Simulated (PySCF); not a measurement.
Species: C2H9NSi2.
Numbering: `[CH2:1]1[CH2:2][SiH2:3][NH:4][SiH2:5]1` (hydrogens: H6, H7 on C1; H8, H9 on C2; H10, H11 on Si3; H12 on N4; H13, H14 on Si5)

Geometry (PBE0-D3(BJ)/def2-SVP, Å), atoms numbered from 1 in this order:
```xyz
14
C2H9NSi2 angstrom
C      0.274   -1.077   -0.776
C     -0.877   -1.029    0.248
Si    -1.224    0.788    0.654
N      0.374    1.430    0.373
Si     1.495    0.306   -0.352
H      0.749   -2.071   -0.824
H     -0.109   -0.866   -1.790
H     -0.573   -1.519    1.189
H     -1.772   -1.566   -0.108
H     -1.692    0.989    2.063
H     -2.267    1.393   -0.239
H      0.630    2.382    0.610
H      2.181    0.866   -1.561
H      2.575   -0.139    0.590
```

Jobs on this species (14 atoms, 56 electrons) with PySCF (density fitting). Hardware of each: Arm Neoverse V1, one thread (shared host). The host was shared with other jobs, so the times are rough. Peak memory is the resident size of the whole Python process, interpreter and libraries included.

```json
{"level and settings": "delta-SCF UKS HF, pcX-2 on the ionised atom, pcseg-1 elsewhere, spin-free X2C", "work": "ΔSCF core ionisation, 4 holes", "basis functions": "165", "SCF cycles": "?", "wall time": "?", "peak memory": "?"}
{"level and settings": "delta-SCF UKS PBE, pcX-2 on the ionised atom, pcseg-1 elsewhere, spin-free X2C", "work": "ΔSCF core ionisation, 4 holes", "basis functions": "165", "SCF cycles": "?", "wall time": "?", "peak memory": "?"}
{"level and settings": "delta-SCF UKS SCAN, pcX-2 on the ionised atom, pcseg-1 elsewhere, spin-free X2C", "work": "ΔSCF core ionisation, 4 holes", "basis functions": "165", "SCF cycles": "58", "wall time": "35 s", "peak memory": "0.55 GiB"}
{"level and settings": "PBE0-D3(BJ)/def2-SVP, grid level 1", "work": "geometry optimisation from a GFN2-xTB start shaken at random", "basis functions": "123", "SCF cycles": "56", "wall time": "84 s", "peak memory": "0.50 GiB"}
{"level and settings": "delta-SCF UKS SCAN, def2-TZVP on the ionised atom, pcseg-1 elsewhere, spin-free X2C", "work": "ΔSCF core ionisation, 4 holes", "basis functions": "142", "SCF cycles": "57", "wall time": "31 s", "peak memory": "0.47 GiB"}
{"level and settings": "delta-SCF UKS SCAN, pcX-1 on the ionised atom, pcseg-1 elsewhere, spin-free X2C", "work": "ΔSCF core ionisation, 4 holes", "basis functions": "145", "SCF cycles": "57", "wall time": "28 s", "peak memory": "0.45 GiB"}
{"level and settings": "delta-SCF UKS B3LYP, pcX-2 on the ionised atom, pcseg-1 elsewhere, spin-free X2C", "work": "ΔSCF core ionisation, 4 holes", "basis functions": "165", "SCF cycles": "52", "wall time": "38 s", "peak memory": "0.65 GiB"}
{"level and settings": "delta-SCF UKS PBE0, pcX-2 on the ionised atom, pcseg-1 elsewhere, spin-free X2C", "work": "ΔSCF core ionisation, 4 holes", "basis functions": "165", "SCF cycles": "52", "wall time": "37 s", "peak memory": "0.65 GiB"}
{"level and settings": "delta-SCF UKS SCAN, pcX-2 on the ionised atom, pcseg-1 elsewhere, non-relativistic", "work": "ΔSCF core ionisation, 4 holes", "basis functions": "165", "SCF cycles": "57", "wall time": "32 s", "peak memory": "0.57 GiB"}
```

Problem. Fill in the missing figures.

Solution. 
- delta-SCF UKS HF, pcX-2 on the ionised atom, pcseg-1 elsewhere, spin-free X2C; ΔSCF core ionisation, 4 holes: 23 s, 0.51 GiB, 51 SCF cycles
- delta-SCF UKS PBE, pcX-2 on the ionised atom, pcseg-1 elsewhere, spin-free X2C; ΔSCF core ionisation, 4 holes: 20 s, 0.57 GiB, 56 SCF cycles

Problem. What do all jobs in the table cost together?

Solution. About 5.5 min; the longest takes about 26 % of that, and about 4.2 times as long as the shortest.
